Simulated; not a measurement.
Results of a calculation; reference values are marked as such.
Np4+, 89 electrons, occupied as [Rn] 5f3. Code: a radial shooting solver on a logarithmic mesh with Libxc functionals. Model: scalar-relativistic Kohn-Sham, BLYP, spin-polarised, spherical densities, point nucleus; open shells are filled with parallel spins first (spin-orbit coupling, left out, can overturn this in heavy ions).

Local quantities along the radius. ELF = 1/(1 + alpha^2) is the electron localisation function; alpha = (tau - tau_W)/tau_unif compares the Pauli kinetic energy density with that of the uniform gas (summed over spins); -r V(r) is the screened charge that the Kohn-Sham potential of spin up presents (atomic units); 4 pi r^2 rho is in e/bohr. tau is taken from the large components.

| r (bohr) | ELF | alpha | -r V(r) | 4 pi r^2 rho |
|---|---|---|---|---|
| 0.001118 | 1.000 | 0.02170 | 92.31 | 27.22 |
| 0.001502 | 0.999 | 0.02573 | 92.05 | 39.05 |
| 0.002004 | 0.999 | 0.03171 | 91.71 | 54.13 |
| 0.002694 | 0.998 | 0.04165 | 91.25 | 73.24 |
| 0.003622 | 0.997 | 0.05892 | 90.64 | 94.75 |
| 0.004831 | 0.992 | 0.09035 | 89.86 | 115.0 |
| 0.006496 | 0.976 | 0.1569 | 88.84 | 130.3 |
| 0.008664 | 0.916 | 0.3020 | 87.56 | 134.8 |
| 0.01165 | 0.709 | 0.6407 | 85.89 | 128.1 |
| 0.01554 | 0.414 | 1.191 | 83.83 | 119.0 |
| 0.02089 | 0.349 | 1.367 | 81.21 | 123.9 |
| 0.02786 | 0.554 | 0.8977 | 78.12 | 151.2 |
| 0.03745 | 0.737 | 0.5968 | 74.25 | 180.6 |
| 0.04996 | 0.663 | 0.7125 | 69.75 | 175.1 |
| 0.06716 | 0.379 | 1.279 | 64.33 | 147.6 |
| 0.08958 | 0.460 | 1.083 | 58.38 | 156.5 |
| 0.1204 | 0.702 | 0.6513 | 51.65 | 176.4 |
| 0.1619 | 0.494 | 1.012 | 44.40 | 134.3 |
| 0.216 | 0.345 | 1.379 | 37.11 | 109.5 |
| 0.2904 | 0.693 | 0.6651 | 29.86 | 127.9 |
| 0.3873 | 0.596 | 0.8238 | 23.41 | 89.40 |
| 0.5207 | 0.313 | 1.480 | 17.85 | 46.56 |
| 0.6945 | 0.622 | 0.7791 | 13.50 | 38.81 |
| 0.9337 | 0.506 | 0.9872 | 9.903 | 24.60 |
| 1.245 | 0.407 | 1.206 | 7.455 | 13.87 |
| 1.674 | 0.635 | 0.7588 | 5.907 | 8.195 |
| 2.233 | 0.537 | 0.9292 | 5.040 | 2.955 |
| 3.002 | 0.115 | 2.770 | 4.627 | 0.4441 |
| 4.004 | 0.003 | 18.76 | 4.423 | 0.02492 |
| 5.384 | 0.000 | 384.2 | 4.168 | 0.0003241 |

On this mesh the ELF has minima near r = 0.018, 0.078, 0.19, 0.52, 1.1 bohr, which separate the shells, and maxima near 0.037 (0.74), 0.12 (0.70), 0.34 (0.71), 0.80 (0.63), 1.9 (0.64).

Timing: the run behind this took 0.51 s of wall time on one thread of Arm Neoverse N1. The host was shared, so the time is rough.
